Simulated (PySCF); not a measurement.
**Two probes of the same atoms: core binding energy and nuclear shielding**

Cu(THT)(CN), C5H8CuNS (singlet state).
Geometry (PBE0-D3(BJ)/def2-SVP, Å), atoms numbered from 1 in this order:
```xyz
16
C5H8CuNS angstrom
Cu     1.0351   -1.0986   -1.7940
S      1.0544   -1.1058    0.4365
C     -0.7688   -1.1541    0.7598
C     -1.1632    0.2543    1.1966
C     -0.2325    1.2355    0.4946
C      1.1733    0.7074    0.7177
H     -0.9588   -1.9153    1.5283
H     -1.2692   -1.4601   -0.1686
H     -2.2224    0.4457    0.9683
H     -1.0409    0.3505    2.2877
H     -0.4488    1.2640   -0.5870
H     -0.3374    2.2602    0.8830
H      1.9254    1.1185    0.0312
H      1.5145    0.8630    1.7523
C      0.9085   -0.9529   -3.6427
N      0.7964   -0.8464   -4.7973
```

Binding energies: delta-SCF UKS SCAN, pcX-2 on the ionised atom (unc-x2c-TZVPall on a metal), pcseg-1 elsewhere, spin-free X2C (PySCF 2.14.0). Shieldings: GIAO B3LYP/pcSseg-1 (pcSseg-2 on Cu), non-relativistic, same geometry.

```
atom  isotropic shielding (ppm)
  C3                      138.7
  C4                      146.4
 C15                       47.2
```

Problem. What are the C 1s binding energies of these atoms?

Solution. 
| atom | environment | C 1s (eV) | isotropic shielding (ppm) |
| --- | --- | --- | --- |
| C15 | carbon bonded to Cu and N | 289.69 | 47.2 |
| C4 | carbon bonded to 2 C and 2 H | 291.86 | 146.4 |
| C3 | carbon bonded to C, S and 2 H | 292.11 | 138.7 |

Problem. Among the listed atoms, is the one with the highest binding energy also the least shielded?

Solution. No. The highest binding energy is at C3 (292.11 eV, shielding 138.7 ppm), the lowest shielding at C15 (47.2 ppm, 289.69 eV).

By binding energy: C15 < C4 < C3. By shielding: C15 < C3 < C4.

Of atoms equivalent by bonding only the ionised one is listed; its partners' own values can differ in this conformer. Isolated species at its PBE0-D3(BJ)/def2-SVP geometry, gas phase. Metal 2p energies of this one-determinant scheme are less reliable than its 1s energies.

Cost: of two timed runs behind this (inputs of 16 atoms), the shorter needed 47 s of wall time and the longer 1.9 min, on one thread of Arm Neoverse V1. Among them: B3LYP/pcSseg-1 Cu:pcSseg-2 NMR shielding, 47 s. The hosts were shared with other jobs.
